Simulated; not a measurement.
One start relaxed at several levels (unnamed code in def2-TZVP with def2 ECPs; the program runs unrestricted): HfCl2(OSiH3), multiplicity 2.

```xyz
8

Hf     0.4741     0.2718     1.6761
Cl     0.3350    -0.8370     3.6148
Cl     1.3645     2.2683     2.0346
O     -0.1656    -0.1796     0.0558
Si    -0.4440    -0.3288    -1.5342
H      0.0783     0.8704    -2.1974
H     -1.8858    -0.4949    -1.6557
H      0.2435    -1.5702    -1.9939
```
Charge 0, spin multiplicity 2.

Bonds are judged by distance (1.2 times the sum of covalent radii, 1.32 for bridging hydrogen, 1.5 where pieces are held stiffly; atoms across a flat four-ring of two O, N, S or halogen bridges, and doubly bridged s-block atoms, are not joined).

The multiplicity alone is fixed; the levels may sit in different spatial states.

```json
[
 {"level": "PBE", "first stationary point": "very flat minimum (lowest mode 0 cm⁻¹; its symmetry is not resolved)", "lowering from it (kcal/mol)": "0.0", "final structure": "same bonds, trigonal planar", "point group": "C1", "O–Si bonds (Å)": "1.666", "Cl–Hf bonds (Å)": "2.352", "Hf–O bonds (Å)": "1.921", "lowest mode (cm⁻¹)": "0", "rough cost (core-s, shared machine)": "500"},
 {"level": "r2SCAN", "first stationary point": "not proven a minimum (small imaginary modes left: 11i cm⁻¹)", "lowering from it (kcal/mol)": "0.0", "final structure": "same bonds, trigonal planar", "point group": "C1", "O–Si bonds (Å)": "1.650", "Cl–Hf bonds (Å)": "2.349", "Hf–O bonds (Å)": "1.916", "lowest mode (cm⁻¹)": "11i", "rough cost (core-s, shared machine)": "800"},
 {"level": "B3LYP (VWN5)", "first stationary point": "very flat minimum (lowest mode 10 cm⁻¹; its symmetry is not resolved)", "lowering from it (kcal/mol)": "0.0", "final structure": "same bonds, trigonal planar", "point group": "C1", "O–Si bonds (Å)": "1.654", "Cl–Hf bonds (Å)": "2.362", "Hf–O bonds (Å)": "1.922", "lowest mode (cm⁻¹)": "10", "rough cost (core-s, shared machine)": "600"},
 {"level": "PBE0", "first stationary point": "very flat minimum (lowest mode 3 cm⁻¹; its symmetry is not resolved)", "lowering from it (kcal/mol)": "0.0", "final structure": "same bonds, trigonal planar", "point group": "C1", "O–Si bonds (Å)": "1.648", "Cl–Hf bonds (Å)": "2.344", "Hf–O bonds (Å)": "1.911", "lowest mode (cm⁻¹)": "3", "rough cost (core-s, shared machine)": "800"}
]
```

No other multiplicity that converged ends lower. At the end point <S²> = 0.75. Spin–orbit coupling is left out, which matters for heavy atoms.
